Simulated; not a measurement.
A nudged elastic band was laid between two geometries of C$_{2}$H$_{7}$BrSi$_{2}$ (12 atoms, charge 0, multiplicity 1).

Level of theory: RKS PBE0-D4/def2-SVP.

```yaml
movable_images: 9
climbing_image: yes
spring: 5.0 eV/Å²
optimiser: quadratic models (default)
start_path: through a guess of the saddle point
force_threshold: 0.03 eV/Å
iteration_limit: 31
end_points: relaxed
```

Initial state:

```xyz
12
Properties=species:S:1:pos:R:3
C -1.656 -0.998 0.155
Si -0.215 0.153 0.458
C 1.394 -0.268 -0.373
Si 1.232 1.385 -1.371
Br 2.182 2.772 0.205
H -1.507 -1.943 0.701
H -1.738 -1.232 -0.918
H -2.605 -0.550 0.488
H -0.097 0.675 1.844
H 2.263 -0.327 0.296
H 1.334 -1.151 -1.028
H -0.509 1.430 -0.424
```

Final state:

```xyz
12
Properties=species:S:1:pos:R:3
C -1.740 -1.026 0.282
Si -0.223 -0.025 0.735
C 1.376 -0.299 -0.284
Si 0.760 1.455 -0.657
Br 2.048 3.117 0.080
H -1.653 -2.054 0.669
H -1.855 -1.076 -0.811
H -2.649 -0.572 0.704
H 0.014 0.114 2.199
H 2.307 -0.396 0.292
H 1.354 -1.018 -1.116
H 0.337 1.724 -2.059
```

Question: What changes between the two ends?

Answer: Bonds broken: Si2–H12. Bonds formed: Si4–H12. The height of Si4 over the plane of its neighbours goes from -1.39 to -0.96 Å.

Question: What energy profile does the band end with?

Answer: The run converged. The highest image is number 5 of 0 to 10, 94.6 kJ/mol above the first end and 97.8 kJ/mol above the last; the last end lies 3.2 kJ/mol below the first. A vibrational analysis at the climbing image gives one clearly imaginary mode, 584i cm⁻¹: a first-order saddle point. The orbitals stay closed-shell, which can raise the energy where a bond breaks towards radicals; this wasn't checked here.

| image | path coordinate (Å) | energy (kJ/mol) | Si2–H12 (Å) | Si4–H12 (Å) | height of Si4 over the plane of its neighbours (Å) |
| --- | --- | --- | --- | --- | --- |
| 0 | 0.00 | 0.0 | 1.58 | 1.98 | -1.39 |
| 1 | 0.33 | 1.7 | 1.61 | 1.87 | -1.38 |
| 2 | 0.66 | 14.9 | 1.74 | 1.73 | -1.35 |
| 3 | 0.98 | 47.7 | 2.07 | 1.61 | -1.32 |
| 4 | 1.31 | 76.9 | 2.40 | 1.54 | -1.26 |
| 5 | 1.64 | 94.6 | 2.63 | 1.49 | -1.15 |
| 6 | 1.95 | 70.4 | 2.81 | 1.47 | -1.04 |
| 7 | 2.26 | 28.2 | 3.02 | 1.48 | -0.98 |
| 8 | 2.56 | 4.4 | 3.20 | 1.49 | -0.96 |
| 9 | 2.87 | -2.5 | 3.30 | 1.49 | -0.94 |
| 10 | 3.18 | -3.2 | 3.34 | 1.49 | -0.96 |

Question: What is the geometry of the highest image?

Answer: 
```xyz
12
Properties=species:S:1:pos:R:3:forces:R:3
C -1.687 -0.920 0.225 -0.02 0.00 0.00
Si -0.104 -0.022 0.661 -0.01 0.00 0.00
C 1.408 -0.425 -0.305 0.02 -0.01 0.00
Si 1.055 1.349 -1.012 0.00 0.00 -0.01
Br 1.897 2.992 0.274 0.00 0.00 0.00
H -1.730 -1.902 0.723 0.00 -0.01 0.00
H -1.738 -1.084 -0.862 0.01 0.00 0.00
H -2.573 -0.341 0.525 0.01 0.00 0.00
H 0.134 0.299 2.092 0.00 0.01 0.00
H 2.364 -0.395 0.232 0.00 0.00 0.00
H 1.413 -1.181 -1.100 -0.01 0.00 0.01
H -0.363 1.574 -1.418 0.00 0.00 0.00
```

Question: What are the harmonic wavenumbers there?

Answer: 584i, 83, 107, 140, 149, 228, 354, 401, 463, 587, 589, 672, 691, 768, 795, 813, 881, 921, 931, 1263, 1338, 1422, 1430, 2233, 2267, 3058, 3128, 3161, 3173, 3219 cm⁻¹.

The band took 10 iterations and of the order of 13 core-minutes.

The run took 6.6 min on 2 threads of Intel(R) Xeon(R) Platinum 8488C (Sapphire Rapids), on a shared host, peak memory 0.39 GiB.
